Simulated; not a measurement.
Results of a calculation; reference values are marked as such.
How relativity changes the ionisation of neutral polonium ([Hg] 6p4) to Po+ ([Hg] 6p3). Spin-unpolarised spherical Kohn-Sham, BLYP, point nucleus unless stated (finite: rms radius 5.5628 fm), a radial shooting solver on a logarithmic mesh with Libxc functionals. A level marked "c x" has the speed of light scaled by that factor and shares open shells by 2j + 1; other Dirac levels either fill j = l - 1/2 first or share by 2j + 1.

[
 {"level": "non-rel.", "E(Po) (hartree)": "-20681.1151", "E(Po+) (hartree)": "-20680.7794", "IE (eV)": "9.136", "HOMO": "6p", "<r> HOMO (bohr)": "2.889"},
 {"level": "scalar-rel.", "E(Po) (hartree)": "-22193.8200", "E(Po+) (hartree)": "-22193.4863", "IE (eV)": "9.080", "HOMO": "6p", "<r> HOMO (bohr)": "2.837"},
 {"level": "scalar-rel., finite nucleus", "E(Po) (hartree)": "-22186.5413", "E(Po+) (hartree)": "-22186.2075", "IE (eV)": "9.083", "HOMO": "6p", "<r> HOMO (bohr)": "2.836"},
 {"level": "Dirac, 2j+1 shares", "E(Po) (hartree)": "-22248.8778", "E(Po+) (hartree)": "-22248.5374", "IE (eV)": "9.263", "HOMO": "6p3/2", "<r> HOMO (bohr)": "2.973"},
 {"level": "Dirac, low j first", "E(Po) (hartree)": "-22248.9365", "E(Po+) (hartree)": "-22248.6392", "IE (eV)": "8.091", "HOMO": "6p3/2", "<r> HOMO (bohr)": "3.005"},
 {"level": "Dirac, 2j+1 shares, finite nucleus", "E(Po) (hartree)": "-22241.4962", "E(Po+) (hartree)": "-22241.1557", "IE (eV)": "9.265", "HOMO": "6p3/2", "<r> HOMO (bohr)": "2.973"},
 {"level": "Dirac, c x 0.75", "E(Po) (hartree)": "-24215.3547", "E(Po+) (hartree)": "-24214.9919", "IE (eV)": "9.873", "HOMO": "6p3/2", "<r> HOMO (bohr)": "3.099"},
 {"level": "Dirac, c x 1.5", "E(Po) (hartree)": "-21297.5084", "E(Po+) (hartree)": "-21297.1720", "IE (eV)": "9.152", "HOMO": "6p3/2", "<r> HOMO (bohr)": "2.919"},
 {"level": "Dirac, c x 10", "E(Po) (hartree)": "-20693.9115", "E(Po+) (hartree)": "-20693.5757", "IE (eV)": "9.136", "HOMO": "6p3/2", "<r> HOMO (bohr)": "2.889"}
]

NIST Atomic Spectra Database: 8.418 eV (measured). The relativistic part of the total energy of Po is -1560 hartree (Dirac, 2j+1 shares, finite nucleus), 7.5 % of the non-relativistic value. Spin polarisation and multiplet splitting of open shells are left out at every level.

Beside tabulated values, note that relativity, absent from the non-relativistic runs, is large for the heavy elements, and spin-unpolarised runs miss the spin-polarisation part of the exchange energy of open shells, and scalar-relativistic runs lack spin-orbit coupling.

Run times: 18 timed runs behind this took 0.13 to 0.23 s of wall time each (median 0.2 s), on one thread (processor not recorded).
